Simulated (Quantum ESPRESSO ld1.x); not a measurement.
Question: Pa2+, configuration [Rn] 5f2 6d1. Calculated with ld1.x of Quantum ESPRESSO 7.5: scalar-relativistic Kohn-Sham, LDA (Slater exchange, Perdew-Zunger correlation), spin-polarised, spherical densities, point nucleus, Latter tail correction; open shells are filled with parallel spins first. Some entries of the table are withheld. Estimate them.

orbital,occ.,eigenvalue (eV),r(max) (bohr),<r> (bohr)
1s down,1,-112984.323,0.0083,0.01387
1s up,1,-112984.322,0.0083,0.01387
2s up,1,-21049.081,0.049,0.05825
2s down,1,-21049.061,0.049,0.05825
2p up,3,-17550.524,0.042,0.05414
2p down,3,-17550.507,0.042,0.05414
3s up,1,-5303.838,0.139,0.1503
3s down,1,-5303.685,0.139,0.1503
3p up,3,-4330.538,0.141,0.1543
3p down,3,-4330.380,0.141,0.1543
3d up,5,-3473.314,0.116,0.1403
3d down,5,-3473.183,0.116,0.1403
4s up,1,-1350.722,0.309,0.3260
4s down,1,-1350.597,0.309,0.3260
4p up,3,-1032.750,0.329,0.3509
4p down,3,-1032.635,0.329,0.3509
4d up,5,-708.626,0.335,0.3644
4d down,5,-708.501,0.335,0.3644
4f up,7,-363.053,0.290,0.3623
4f down,7,-362.881,0.290,0.3622
5s up,1,-308.769,0.645,0.6816
5s down,1,-308.208,0.645,0.6811
5p up,3,-210.971,0.715,0.7682
5p down,3,-210.250,0.715,0.7674
5d up,5,-107.308,0.813,0.9074
5d down,5,-106.398,0.813,0.9060
6s up,1,-60.081,1.38,1.504
6s down,1,-58.932,1.38,1.505
6p up,3,-36.554,1.64,(1)
6p down,3,-35.511,1.64,(2)
5f up,2,-16.576,1.11,(3)
6d up,1,-15.776,2.39,(4)
5f down,0,-15.531,1.11,(5)
6d down,0,-15.245,2.45,(6)

Answer: 
(1) 6p up <r> (bohr): 1.851
(2) 6p down <r> (bohr): 1.862
(3) 5f up <r> (bohr): 1.556
(4) 6d up <r> (bohr): 2.957
(5) 5f down <r> (bohr): 1.585
(6) 6d down <r> (bohr): 3.053

The run behind this took 1.6 s of wall time on one thread (processor not recorded).
